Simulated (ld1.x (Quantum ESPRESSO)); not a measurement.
platinum (Pt): RRKJ pseudisation with PBEsol, fully relativistic reference atom.

platinum, norm-conserving RRKJ (Kleinman–Bylander form), made with ld1.x (Quantum ESPRESSO) 7.5 (PBEsol, fully relativistic). Core [Xe] 4f14, reference 5d9 6s1 6p0. Waves: 6s (bound): rc 2.40 bohr; 6p (bound, empty): rc 3.55 bohr; 5d (bound): rc 1.80 bohr. Local part: the d channel. Core correction: none.

Open shells are filled in proportion to 2j + 1 (rel_dist='average').

All-electron outer shells of the reference configuration (PBEsol, scalar-relativistic, ld1.x):

```
shell  level (eV)  outermost node (bohr)  outermost maximum (bohr)
   4f      -70.14                      –                      0.38
   5p      -56.04                   0.53                      0.98
   5d       -6.17                   0.57                      1.26
   6s       -5.70                   1.14                      2.38
   6p       -0.78                   1.36                      3.60
```

**Question.** Does this generation succeed?

**Answer.** No. ld1.x (Quantum ESPRESSO) 7.5 stopped with "compute_phi: phi has nodes before r_c": the RRKJ expansion in Bessel functions gave a pseudo-wave with a node inside its radius. Before that it printed "This function has    1 nodes for 0 < r <    2.383".

The calculation behind this lasted 0.23 s of wall time on one thread (processor not recorded).
